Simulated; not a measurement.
Values are calculated unless marked as measured or tabulated.
The radon ion Rn2+, configuration [Hg] 6p4 (the NIST ground configuration). Code: a radial shooting solver on a logarithmic mesh with Libxc functionals. Model: Dirac Kohn-Sham, BLYP, spin-unpolarised, spherical densities, point nucleus; open shells fill j = l - 1/2 first.

Normalised radial functions P(r) = r R(r) (large component), r in bohr:

```
   r/bohr * 6s1/2, o 6p1/2 (the largest magnitude, 0.887, reaches the edge; | marks zero, & curves that meet)
 0.002265                             o *
 0.003046                             |o *
 0.004128                             |o *
 0.005549                             |o *
 0.007521                             | o*
  0.01011                             | o*
   0.0137                             |* o
  0.01857                             *   o
  0.02497                          *  |   o
  0.03384                         *   |   o
   0.0455                        *    | o
  0.06166                           *o|
   0.0829                         o   |  *
   0.1124                       o     |      *
   0.1511                          o  |    *
   0.2047                         *   |   o
   0.2752                   *         |       o
    0.373                          *  |  o
   0.5015                     o       |         *
   0.6797                 o           |             *
   0.9139                          o *|
    1.239         *                   |             o
    1.665  *                          |                       o
    2.257         *                   |                     o
    3.034                    *        |            o
    4.112                           * |    o
    5.529                             *o
    7.493                             &
```

6s1/2: eigenvalue -39.838 eV, 5 radial nodes at r = 0.0173, 0.0703, 0.181, 0.403, 0.905 bohr, <r> = 1.81 bohr, 90 % of the charge inside 2.59 bohr. 6p1/2: eigenvalue -27.679 eV, 4 radial nodes at r = 0.0585, 0.173, 0.407, 0.964 bohr, <r> = 2.09 bohr, 90 % of the charge inside 3.03 bohr.

Cost: the run behind this needed 0.26 s on one thread (processor not recorded).
